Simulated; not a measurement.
The numbers below are computed, except where a source is named.
Coulomb parameter of the 5f shell of the plutonium ion Pu2+ in the model configuration [Rn] 5f4 6d2, as a second difference U = [E(n + 0.5) + E(n - 0.5) - 2 E(n)] / (0.5)^2 with all orbitals relaxed. "Bare": the charge of the atom changes with n. "Screened": the 6d shell takes up the change at fixed total charge, which measures U(5f,5f) + U(6d,6d) - 2 U(5f,6d). Code: a radial shooting solver on a logarithmic mesh with Libxc functionals. Model: Dirac Kohn-Sham, PBE, spin-unpolarised, spherical densities, point nucleus; open shells are shared between the two j in proportion to 2j + 1. Estimate both.

Answer. U(bare) = 13.076 eV, U(screened by 6d) = 2.502 eV.

Time and hardware: 5 timed runs behind this needed 0.25 to 0.27 s of wall time each (median 0.25 s), on one thread (processor not recorded).
